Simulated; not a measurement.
Results of a calculation; reference values are marked as such.
Cf2+, configuration [Rn] 5f10. Level of theory: Dirac Kohn-Sham, HCTH/407, spin-unpolarised, spherical densities, finite nucleus; open shells fill j = l - 1/2 first; Fermi nuclear charge, rms radius 5.84 fm (estimated from 0.836 A^(1/3) + 0.57 fm) (a radial shooting solver on a logarithmic mesh with Libxc functionals).

Radial electron density D(r) = 4 pi r^2 rho(r):

r (bohr),D(r) (e/bohr)
0.0006878,20.27
0.0009247,29.51
0.001233,41.77
0.001658,58.33
0.002229,79.06
0.002997,103.0
0.00403,127.5
0.005418,147.7
0.007226,157.6
0.009715,154.4
0.01306,142.6
0.01756,137.8
0.02361,155.0
0.03174,184.6
0.04234,190.3
0.05692,164.9
0.07653,161.9
0.1029,189.1
0.1383,162.8
0.186,122.2
0.2481,139.7
0.3335,112.8
0.4484,57.87
0.6029,48.14
0.8105,36.64
1.081,21.69
1.453,12.48
1.954,5.307
2.627,1.298
3.532,0.1806
4.749,0.01177

D(r) has 4 maxima, at r = 0.00777, 0.0385, 0.108, 0.262 bohr, and minima at 0.0165, 0.0673, 0.189 bohr, inside which lie 2.11, 10.80, 30.24 electrons.

Cost: the run behind this needed 0.15 s of wall time on one thread (processor not recorded).
